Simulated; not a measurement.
Isolated molecules relaxed with PBE0-D4/def2-TZVP; ΔE leaves out vibrations. CBS: MP2 limit from def2 TZ/QZ plus the TZ coupled-cluster correction, frozen cores. One conformer a species, not always the lowest.

Consider the ligand exchange at the Si–O bond: `OC(Cl)O[SiH3]` + `OC(F)[SiH3]` → `FC([SiH3])O[SiH3]` + `OC(O)Cl`.

| species | HF/CBS(def2) energy (Eh) |
| --- | --- |
| `OC(Cl)O[SiH3]` | -939.11291 |
| `OC(F)[SiH3]` | -504.12123 |
| `FC([SiH3])O[SiH3]` | -794.27713 |
| `OC(O)Cl` | -648.95613 |

(1) Work out ΔE.

Largest T1 diagnostic among the species: 0.012.

Results:

(1) ΔE = (-794.27713) + (-648.95613) − (-939.11291) − (-504.12123) = 0.00088 Eh = +2.3 kJ/mol. CCSD(T)/CBS gives +2.9 kJ/mol.

Wall-clock times of runs on species here: PBE0-D4/def2-TZVP vibrational analysis (3 runs), 63 s to 2.3 min each. They ran on 2 to 4 threads of Arm Neoverse V1 or Arm Neoverse V2. Shared hosts; development build.
